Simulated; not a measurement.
Reactions of CH₇OPSi (`CO[SiH2]P`).

Computed with an electronic-structure code on PBE0-D4/def2-TZVP structures; ΔE is electronic, products minus reactants. CCSD(T)/CBS is the MP2 limit (def2-TZVPP, def2-QZVPP) plus CCSD(T) − MP2 in def2-TZVPP, frozen cores. This one scheme is used for every species, atoms too. Functionals use def2-TZVPP. Open shells (•) are unrestricted, without spin–orbit coupling. Spin–orbit coupling would lower the free atoms: a little for C, O, Si. One conformer a species, not always the lowest.

```
                                              reaction  PBE0-D4 (eV)  ωB97X-V (eV)  MP2/CBS(def2) (eV)  HF/CBS(def2) (eV)
         `CO[SiH2]P` + `N=C=O` → `O=C=NP` + `CO[SiH3]`          0.43          0.33                0.34               0.08
          `CO[SiH2]P` + ethanol → `CCO[SiH2]P` + CH₃OH          0.00         -0.01               -0.01              -0.02
               `CO[SiH2]P` → C• + 7 H• + O• + P• + Si•         37.80         38.39               38.17              27.69
   `CO[SiH2]P` + `O[SiH2]F` → `F[SiH2]OP` + `CO[SiH3]`          0.51          0.36                0.43               0.09
`CO[SiH2]P` + `[OH][AlH2]` → `[AlH2][O]P` + `CO[SiH3]`          0.45          0.31                0.39              -0.02
```

(1) Give the CCSD(T)/CBS values in the same order. (Best estimate.)

Largest T1 diagnostic: 0.018, for `N=C=O`.

Results:

(1) The calculation gave: 0.37, -0.01, 38.09, 0.41, 0.36 eV.

Wall times of runs on species here (4 to 14 atoms): PBE0-D4/def2-TZVPP single point (11 runs), 0.7 to 3 s each on 2 to 4 threads; PBE0-D4/def2-TZVP vibrational analysis (9 runs), 16 s to 1.8 min each on 2 threads. They ran on various Arm Neoverse and Intel Xeon processors (where recorded). Some hosts were shared, and the program was a development build.
